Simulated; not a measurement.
Values are calculated unless marked as measured or tabulated.
Valence configurations of the fermium ion Fm3+ (all share [Rn]). Code: a radial shooting solver on a logarithmic mesh with Libxc functionals. Model: scalar-relativistic Kohn-Sham, BLYP, spin-polarised, spherical densities, finite nucleus; open shells are filled with parallel spins first (spin-orbit coupling, left out, can overturn this in heavy ions); Fermi nuclear charge, rms radius 5.89 fm (estimated from 0.836 A^(1/3) + 0.57 fm). Energies are relative to 5f11; eigenvalues in eV for spin up.

valence          E (eV)  moment (Bohr magnetons)    e(5f)    e(6d)    e(7p)    e(7s)
5f11              0.000                        3  -35.468        -        -        -
5f10 6d1         11.103                        5  -40.624  -25.728        -        -
5f8 6d1 7s2      45.369                        7  -55.686  -31.815        -  -29.763
5f8 6d1 7s1 7p1  52.988                        9  -57.152  -33.179  -21.938  -31.077
5f9 7s2          27.014                        5  -50.122        -        -  -28.726
5f8 6d2 7p1      51.063                        9  -54.958  -31.813  -21.218        -
5f10 7s1         10.821                        5  -42.597        -        -  -27.167
5f10 7p1         18.788                        5  -44.163        -  -20.081        -
5f9 7p2          43.377                        7  -53.130        -  -22.163        -
5f8 6d1 7p2      62.153                        9  -58.657  -34.269  -22.682        -

NIST lists [Rn] 5f11 as the ground configuration; this level of theory agrees among the configurations tried. The energies are those of spherical high-spin densities, not of single terms.

Cost: 10 timed runs behind this took 0.29 to 0.31 s of wall time each (median 0.3 s), on one thread (processor not recorded).
